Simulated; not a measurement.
Results of a calculation; reference values are marked as such.
All-electron atom: Ac62+ in [Ar] 3d9. Level of theory: Dirac Kohn-Sham, BLYP, spin-unpolarised, spherical densities, finite nucleus; open shells fill j = l - 1/2 first; Fermi nuclear charge, rms radius 5.6697 fm (a radial shooting solver on a logarithmic mesh with Libxc functionals).

Normalised radial functions P(r) = r R(r) (large component), r in bohr:

r	2p1/2	2p3/2
0.000803	0.1317	0.0131
0.001142	0.1835	0.0251
0.001624	0.2586	0.0477
0.002309	0.3698	0.0901
0.003283	0.5365	0.1681
0.004705	0.7941	0.3120
0.00669	1.1687	0.5568
0.009513	1.7030	0.9585
0.01353	2.4105	1.5679
0.01923	3.2286	2.3875
0.02735	3.9505	3.2866
0.03889	4.2117	3.9272
0.05529	3.6690	3.8484
0.07862	2.3930	2.8585
0.1118	1.0365	1.4430
0.1602	0.2423	0.4101
0.2278	0.0257	0.0556
0.324	0.0009	0.0026
0.4606	0.0000	0.0000
0.655	0.0000	0.0000
0.9314	0.0000	0.0000

2p1/2: eigenvalue -22930 eV, 0 radial nodes, <r> = 0.0482 bohr, 90 % of the charge inside 0.0812 bohr. 2p3/2: eigenvalue -19656.4 eV, 0 radial nodes, <r> = 0.0579 bohr, 90 % of the charge inside 0.0940 bohr.

Timing: the run behind this needed 0.09 s of wall time on one thread (processor not recorded).
